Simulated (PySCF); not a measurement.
Compound: CH12SSi4.
Numbering: `[SiH3:1][S:2][SiH2:3][CH:4]([SiH3:5])[SiH3:6]` (hydrogens: H7, H8, H9 on Si1; H10, H11 on Si3; H12 on C4; H13, H14, H15 on Si5; H16, H17, H18 on Si6)

Level: PBE0/pcSseg-1 and PBE0/def2-SVPD in PySCF, non-relativistic, on one gas-phase PBE0-D3(BJ)/def2-SVP geometry that isn't relaxed in the solvent. The solvent is an IEF-PCM continuum (Bondi radii, 1.10 Å for H, scaled by 1.2). The model holds no explicit solvent molecules, cavitation or dispersion.

Gas phase at PBE0/pcSseg-1: HOMO -7.50 eV, LUMO -0.25 eV, dipole 0.85 D.

What does the continuum do to the energy, the frontier levels and the dipole at PBE0/pcSseg-1 in cyclohexane and acetonitrile?

```json
{"solvent": "cyclohexane", "ε": "2.017", "E(solvent) − E(gas) (kcal/mol)": "-0.75", "polarisation term (kcal/mol)": "-0.79", "distortion of the solute (kcal/mol)": "0.04", "HOMO (eV)": "-7.47", "LUMO (eV)": "-0.17", "dipole (D)": "1.01"}
{"solvent": "acetonitrile", "ε": "35.69", "E(solvent) − E(gas) (kcal/mol)": "-1.98", "polarisation term (kcal/mol)": "-2.34", "distortion of the solute (kcal/mol)": "0.36", "HOMO (eV)": "-7.51", "LUMO (eV)": "-0.12", "dipole (D)": "1.34"}
```

The first energy column is the sum of the next two and covers electrostatics alone. From cyclohexane to acetonitrile the lowering changes by a factor 2.66, Onsager's factor (ε − 1)/(2ε + 1) by 2.37 and ε itself by 17.7.

Which IAO charges (PBE0/pcSseg-1) respond most in acetonitrile (means over atoms taken as equivalent)?

| atoms | environment | gas (e) | solvent (e) | change |
| --- | --- | --- | --- | --- |
| S2 | sulfur bonded to 2 Si | -0.423 | -0.454 | -0.031 |
| H12 | methine hydrogen | +0.176 | +0.190 | +0.014 |
| Si3 | SiH2 silicon | +0.685 | +0.691 | +0.006 |
| Si5/Si6 | SiH3 silicon | +0.587 | +0.591 | +0.004 |
| Si1 | SiH3 silicon | +0.527 | +0.530 | +0.003 |
| H7/H8/H9 | Si–H hydrogen | -0.106 | -0.103 | +0.003 |
| H10/H11 | Si–H hydrogen | -0.115 | -0.112 | +0.003 |
| H13 (×6) | Si–H hydrogen | -0.108 | -0.111 | -0.003 |
| C4 | sp3 carbon bound to silicon | -0.941 | -0.941 | 0.000 |

Which Mayer bond orders change most in acetonitrile?

```
   bond  length (Å)    gas  solvent  change
 S2–Si3       2.163  0.949    0.919  -0.030
 Si1–S2       2.150  0.939    0.920  -0.019
 C4–H12       1.106  0.909    0.899  -0.010
 C4–Si6       1.893  0.852    0.861  +0.009
 Si3–C4       1.871  0.898    0.904  +0.006
 Si1–H7       1.494  0.914    0.919  +0.005
Si3–H10       1.497  0.915    0.920  +0.005
 Si1–H9       1.492  0.914    0.918  +0.004
```

Gas phase at PBE0/def2-SVPD: HOMO -7.45 eV, LUMO -0.34 eV, dipole 0.63 D.

What does the continuum do to the energy, the frontier levels and the dipole at PBE0/def2-SVPD in acetonitrile?

```
     solvent      ε  E(solvent) − E(gas) (kcal/mol)  polarisation term (kcal/mol)  distortion of the solute (kcal/mol)  HOMO (eV)  LUMO (eV)  dipole (D)
acetonitrile  35.69                           -1.68                         -2.02                                 0.34      -7.47      -0.25        1.05
```

How does the static polarisability (PBE0/def2-SVPD, frozen core, with the continuum's full static response) change?

| medium | isotropic (au) | principal values (au) | ⟨r²⟩ of the electrons (bohr²) |
| --- | --- | --- | --- |
| gas | 144.8 | 119.6, 137.3, 177.5 | 2240.2 |
| acetonitrile | 203.6 | 179.9, 198.4, 232.6 | 2240.1 |

The isotropic value in acetonitrile is 1.41 times the gas-phase one; no cavity-field correction is applied. ⟨r²⟩ is taken about the centre of nuclear charge.

Conformer computed: `[SiH3:1][S:2][SiH2:3][CH:4]([SiH3:5])[SiH3:6]`: Si1–S2–Si3–C4 -146°, S2–Si3–C4–Si5 169°.

Wall-clock times with 18 atoms in the input: PBE0/pcSseg-1 NMR shielding (3 runs), 28 to 43 s each; TDDFT PBE0/def2-SVPD (2 runs), 41 s to 1.7 min each. They ran on one thread of Arm Neoverse V1. The times give a sense of scale, and aren't a controlled comparison. The hosts were shared with other jobs.
